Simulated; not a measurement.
Es+, 98 electrons, occupied as [Xe] 4f14 5d10 5f11 6s1.5 6p6 7s1 7p0.5 (fractional occupations, a model configuration).

Method: Dirac Kohn-Sham, LDA (Slater exchange, Perdew-Wang correlation), spin-unpolarised, spherical densities, finite nucleus; open shells fill j = l - 1/2 first; Fermi nuclear charge, rms radius 5.85 fm (estimated from 0.836 A^(1/3) + 0.57 fm); computed with a radial shooting solver on a logarithmic mesh with Libxc functionals.

Energy parts (eV):
part                       energy
total                  -923876.96
kinetic                1180217.68
electron-nucleus      -2429891.54
Hartree                 340302.01
exchange-correlation    -14505.12

Orbitals (lengths in bohr, moments of r in powers of bohr):
orbital  occ.  eigenvalue (eV)       <r^4>
1s1/2       2        -138498.0   1.318e-07
2s1/2       2        -26625.12  0.00001716
2p1/2       2        -25786.35   9.534e-06
2p3/2       4        -20243.12  0.00002061
3s1/2       2        -6880.912   0.0006094
3p1/2       2        -6487.529   0.0005075
3p3/2       4        -5186.078   0.0008875
3d3/2       4        -4561.580   0.0005504
3d5/2       6        -4309.332   0.0006424
4s1/2       2        -1830.681     0.01193
4p1/2       2        -1647.491     0.01188
4p3/2       4        -1295.581     0.01954
4d3/2       4        -1004.455     0.01961
4d5/2       6        -941.6041     0.02236
4f5/2       6        -557.5759     0.02108
4f7/2       8        -540.2287     0.02244
5s1/2       2        -426.0996      0.1959
5p1/2       2        -350.5669      0.2266
5p3/2       4        -259.7174      0.3790
5d3/2       4        -148.8223      0.5909
5d5/2       6        -135.3644      0.6879
5f5/2       6         -15.3482       5.303
5f7/2       5         -13.5272       6.453
6s1/2     1.5         -67.6671       4.787
6p1/2       2         -45.1768       7.722
6p3/2       4         -31.0118       15.91
7s1/2       1         -10.8320       247.8
7p1/2     0.5          -6.9874       575.3
7p3/2       0          -5.6762        1018

The highest occupied level is 7p1/2 at -6.987 eV. The electron density at the nucleus is 1.115e+07 e/bohr^3.

The run behind this needed 0.18 s (wall time) on one thread (processor not recorded).
